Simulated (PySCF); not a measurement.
# Ionisation energy of Fr⁶⁵⁺ by level of theory

Fr⁶⁵⁺ [Ar] 3d4 (5D) → Fr⁶⁶⁺ [Ar] 3d3 (4F), as a difference of total energies. All numbers are calculated (PySCF 2.14, scalar relativity by spin-free X2C-1e, in an uncontracted even-tempered set (17 s from 20 bohr⁻², ratio 2.5; 13 p from 26 bohr⁻², ratio 2.5; 7 d from 26 bohr⁻², ratio 2.5; 4 f from 92 bohr⁻², ratio 2.7; 3 g from 140 bohr⁻², ratio 2.7)). Correlated levels: outer shells: [Ne] frozen; virtual orbitals above 40 to 60 times the deepest correlated orbital energy dropped. The calculations carry no spin-orbit coupling.

```
                method  ionisation energy (eV)
                   UHF                  7426.1
                   LDA                  7423.7
                   PBE                  7422.7
                  PBE0                  7424.0
                r2SCAN                  7422.8
                  PW91                  7423.2
                B2PLYP                  7424.9
    MP2 (outer shells)                  7426.5
SCS-MP2 (outer shells)                  7426.0
```

Spin-orbit coupling is strong in these open shells (close to jj coupling). The scalar numbers leave it out and a first-order estimate fails, so it can dominate the gap to the real levels.

Breit and QED terms and the two-electron picture change are absent.

For comparison: 7500 ± 30 eV (theoretical estimate listed by NIST; NIST Atomic Spectra Database, ionization energies).
